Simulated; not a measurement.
Bi4+, 79 electrons, occupied as [Xe] 4f14 5d10 6s1. Calculated with a radial shooting solver on a logarithmic mesh with Libxc functionals: scalar-relativistic Kohn-Sham, PBEsol, spin-polarised, spherical densities, finite nucleus; open shells are filled with parallel spins first (spin-orbit coupling, left out, can overturn this in heavy ions); Fermi nuclear charge, rms radius 5.5211 fm.

Radial electron density D(r) = 4 pi r^2 rho(r):

| r (bohr) | D(r) (e/bohr) | spin D(r) |
|---|---|---|
| 0.0006036 | 6.252 | 0.000816 |
| 0.0008115 | 9.695 | 0.00126 |
| 0.001082 | 14.67 | 0.00189 |
| 0.001455 | 22.09 | 0.00281 |
| 0.001941 | 32.22 | 0.00402 |
| 0.002609 | 46.12 | 0.00559 |
| 0.003508 | 63.50 | 0.00737 |
| 0.004679 | 82.52 | 0.00893 |
| 0.006291 | 101.1 | 0.00966 |
| 0.008391 | 113.5 | 0.00863 |
| 0.01128 | 116.0 | 0.00528 |
| 0.01517 | 108.9 | 0.000937 |
| 0.02023 | 103.0 | -0.000118 |
| 0.0272 | 113.5 | 0.00686 |
| 0.03628 | 140.7 | 0.0182 |
| 0.04877 | 158.0 | 0.0172 |
| 0.06557 | 140.9 | -0.00255 |
| 0.08746 | 123.7 | -0.00157 |
| 0.1176 | 142.2 | 0.0335 |
| 0.1568 | 140.1 | 0.0198 |
| 0.2108 | 93.99 | 0.00493 |
| 0.2835 | 90.47 | 0.0668 |
| 0.3781 | 97.47 | 0.00582 |
| 0.5083 | 58.06 | 0.0640 |
| 0.678 | 31.16 | 0.179 |
| 0.9115 | 24.79 | -0.0546 |
| 1.226 | 14.92 | 0.201 |
| 1.635 | 5.913 | 0.753 |
| 2.198 | 1.546 | 0.585 |
| 2.931 | 0.2490 | 0.161 |
| 3.941 | 0.01631 | 0.0138 |
| 5.298 | 0.0002881 | 0.000273 |

D(r) has 4 maxima, at r = 0.0103, 0.0488, 0.136, 0.346 bohr, and minima at 0.0202, 0.0868, 0.245 bohr, inside which lie 1.87, 10.96, 30.03 electrons.

Run time: the run behind this took 0.28 s (wall time) on one thread (processor not recorded).
